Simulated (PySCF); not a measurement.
Geometry:
```json
{"atom": "In1", "x (Å)": "1.120", "y (Å)": "1.042", "z (Å)": "-2.357"}
{"atom": "S2", "x (Å)": "1.001", "y (Å)": "0.916", "z (Å)": "0.391"}
{"atom": "C3", "x (Å)": "1.012", "y (Å)": "-0.900", "z (Å)": "0.677"}
{"atom": "C4", "x (Å)": "-0.353", "y (Å)": "-1.236", "z (Å)": "1.267"}
{"atom": "C5", "x (Å)": "-1.366", "y (Å)": "-0.346", "z (Å)": "0.559"}
{"atom": "C6", "x (Å)": "-0.815", "y (Å)": "1.071", "z (Å)": "0.622"}
{"atom": "H7", "x (Å)": "1.849", "y (Å)": "-1.139", "z (Å)": "1.348"}
{"atom": "H8", "x (Å)": "1.171", "y (Å)": "-1.399", "z (Å)": "-0.290"}
{"atom": "H9", "x (Å)": "-0.575", "y (Å)": "-2.307", "z (Å)": "1.139"}
{"atom": "H10", "x (Å)": "-0.356", "y (Å)": "-1.024", "z (Å)": "2.349"}
{"atom": "H11", "x (Å)": "-1.466", "y (Å)": "-0.655", "z (Å)": "-0.493"}
{"atom": "H12", "x (Å)": "-2.364", "y (Å)": "-0.398", "z (Å)": "1.020"}
{"atom": "H13", "x (Å)": "-1.210", "y (Å)": "1.736", "z (Å)": "-0.159"}
{"atom": "H14", "x (Å)": "-0.985", "y (Å)": "1.538", "z (Å)": "1.604"}
{"atom": "H15", "x (Å)": "2.844", "y (Å)": "1.035", "z (Å)": "-2.555"}
{"atom": "H16", "x (Å)": "0.215", "y (Å)": "2.525", "z (Å)": "-2.481"}
{"atom": "H17", "x (Å)": "0.250", "y (Å)": "-0.460", "z (Å)": "-2.580"}
```

Geometry: PBE0-D3(BJ)/def2-SVP; GIAO absolute shieldings from PySCF 2.14, gas phase, scalar relativity only through the core potential, averaged over equivalent atoms.

At PBE0/pcSseg-1 (def2-TZVP on In) (197 basis functions, 54 s wall time on 1 thread of an Arm Neoverse V1, shared host):
```
         atoms  σ (ppm)
            S2    527.6
         C3/C6    142.7
         C4/C5    151.5
   H15/H16/H17    26.19
 H7/H8/H13/H14    28.41
H9/H10/H11/H12    29.37
```

Q: What do these become at KT2/pcSseg-1 (def2-TZVP on In)?

A: 
```csv
atoms,σ at KT2/pcSseg-1 (def2-TZVP on In),change
S2,522.5,-5.1
C3/C6,139.5,-3.2
C4/C5,148.5,-3.0
H15/H16/H17,25.88,-0.31
H7/H8/H13/H14,28.21,-0.20
H9/H10/H11/H12,29.18,-0.19
```

The largest change is at S2 (sulfur bonded to 2 C, In). Cost: 197 basis functions, 55 s wall time on 1 thread of an Arm Neoverse V1, shared host.

In is described by an effective core potential, so it has no shielding of its own here; spin–orbit effects on the atoms bonded to it, which can be large, are absent, and the values of these neighbours are rough.
